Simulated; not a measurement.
Input:

Input:
```yaml
crystal:
  periodic: [false, false, false]
  atoms:
    - {symbol: O, position_ang: [-2.14244323, 0.35652740, 0.42178003]}
    - {symbol: C, position_ang: [-0.97085259, 0.16156113, 0.19113050]}
    - {symbol: B, position_ang: [0.41490841, -0.06904557, -0.08168248]}
    - {symbol: F, position_ang: [1.25785564, 0.89164680, -0.65122792]}
    - {symbol: F, position_ang: [1.06326873, -1.27790882, 0.19427116]}
basis:
  gaussian:
    orbitals: def2-TZVPD
hamiltonian:
  xc: {name: revPBE}
total_charge: -1
output: {forces: true}
```

Predict the final energy.

-338.00418 Eh (revPBE/def2-TZVPD). The basis has 194 functions.
